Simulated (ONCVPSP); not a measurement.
Cutoff test, B (Z = 5), ONCV

* Element: B (Z = 5)
* Generator: ONCVPSP 4.0.1
* Type: optimised norm-conserving Vanderbilt (ONCV)
* Functional: PBE
* Relativity: fully relativistic
* Frozen core: [He]
* Valence charge: 3
* Reference configuration: 2s1 2p2
* Partial waves: 2s: rc 1.70 bohr, ncon 4, nbas 7, qcut 4.5 1/bohr, local; 2p: rc 4.00 bohr, ncon 4, nbas 7, qcut 3.9 1/bohr, 2 projectors, debl 2.5 Ha; d scattering state at 0.22 Ha: rc 3.50 bohr, ncon 4, nbas 7, qcut 2.3 1/bohr, 2 projectors, debl 3.6 Ha
* Local potential: the s channel
* Core correction: none

Open shells are filled in proportion to 2j + 1.

For each optimised wave give the share of its norm inside rc, the residual kinetic energy above qcut (Ha) and the cutoffs (Ha) for errors of 10, 1, 0.1 and 0.01 mHa per electron.

```json
{"wave": "2s", "norm inside rc": "0.453", "residual KE": "4.3e-04", "10 mHa": "4.8", "1 mHa": "8.7", "0.1 mHa": "28.4", "0.01 mHa": "41.2"}
{"wave": "2p j=3/2", "norm inside rc": "0.913", "residual KE": "2.4e-08", "10 mHa": "3.2", "1 mHa": "4.3", "0.1 mHa": "5.2", "0.01 mHa": "6.1"}
{"wave": "p projector 2 j=3/2", "norm inside rc": "0.222", "residual KE": "3.2e-05", "10 mHa": "5.2", "1 mHa": "6.4", "0.1 mHa": "7.4", "0.01 mHa": "13.3"}
{"wave": "2p j=1/2", "norm inside rc": "0.914", "residual KE": "2.4e-08", "10 mHa": "3.2", "1 mHa": "4.3", "0.1 mHa": "5.2", "0.01 mHa": "6.1"}
{"wave": "p projector 2 j=1/2", "norm inside rc": "0.222", "residual KE": "3.2e-05", "10 mHa": "5.2", "1 mHa": "6.4", "0.1 mHa": "7.4", "0.01 mHa": "13.3"}
{"wave": "d projector 1 j=5/2", "norm inside rc": "0.329", "residual KE": "7.5e-04", "10 mHa": "1.1", "1 mHa": "2.5", "0.1 mHa": "6.5", "0.01 mHa": "12.9"}
{"wave": "d projector 2 j=5/2", "norm inside rc": "0.258", "residual KE": "5.7e-01", "10 mHa": "17.4", "1 mHa": "20.5", "0.1 mHa": "29.2", "0.01 mHa": "47.4"}
{"wave": "d projector 1 j=3/2", "norm inside rc": "0.329", "residual KE": "7.5e-04", "10 mHa": "1.1", "1 mHa": "2.5", "0.1 mHa": "6.5", "0.01 mHa": "12.9"}
{"wave": "d projector 2 j=3/2", "norm inside rc": "0.258", "residual KE": "5.7e-01", "10 mHa": "17.4", "1 mHa": "20.5", "0.1 mHa": "29.2", "0.01 mHa": "47.4"}
```

The occupied waves need 8.7 Ha and 28 Ha for 1 and 0.1 mHa. Note: no bound ghost flagged; GHOST(+) flagged for p1/2 at 70.4 eV, p3/2 at 70.4 eV, d5/2 at 93.0 eV, d3/2 at 93.0 eV. Its largest configuration-test error is +1205 meV.

Timing: the ONCVPSP run behind this took 6.7 s on one thread (processor not recorded).
